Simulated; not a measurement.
Reaction (formal exchange of groups at the Sn–O bond): `Cl[SiH2][O][SnH3]` + `CCCCS` → `SC[CH2][SnH3]` + `CCO[SiH2]Cl`

Calculated with an electronic-structure code (gas phase, PBE0-D4/def2-TZVP geometries, no zero-point term in ΔE). CCSD(T)/CBS is the MP2 limit (def2-TZVPP, def2-QZVPP) plus CCSD(T) − MP2 in def2-TZVPP, frozen cores. Functionals use def2-TZVPP. Elements past krypton have def2 core potentials. For Sn outer-core shells are correlated without core-valence functions, which leaves a few kJ/mol of doubt a bond. Each species was taken in one conformer, which may not be the lowest.

```tsv
level	ΔE (kJ/mol)
PBE-D4	97.0
PBE	96.2
SCS-MP2/def2-TZVPP	109.4
MP2/def2-QZVPP	111.4
```

(1) What does CCSD(T)/CBS give? (An estimate is asked.)

Largest T1 diagnostic among the species: 0.012.

## Answers

(1) The program gave: +109.9 kJ/mol. The listed levels differ from it by -12.9, -13.7, -0.5, 1.5 kJ/mol.

From PBE to PBE0 (25 % exact exchange), in def2-TZVPP and without D4, ΔE moves by +4.5 kJ/mol. In def2-TZVPP, CCSD(T) changes the Hartree–Fock value by −10.4 kJ/mol (the triples alone add −1.2 kJ/mol) and MP2 changes it by −7.6 kJ/mol.

CCSD(T)/CBS has its own doubt, a few kJ/mol and more with outer-core shells, so smaller differences from it don't rank the levels.

Wall times of runs on species here (9 to 15 atoms): PBE-D4/def2-TZVPP single point (4 runs), 3.5 to 4.7 s each; MP2/def2-QZVPP single point (4 runs), 27 to 45 s each; PBE0-D4/def2-TZVP relaxation (4 runs), 26 to 99 s each; CCSD(T)/def2-TZVPP single point (4 runs), 4.1 to 18 min each. They ran on 4 threads of Arm Neoverse N1 or Arm Neoverse V1. The hosts were shared, and the program was a development build.
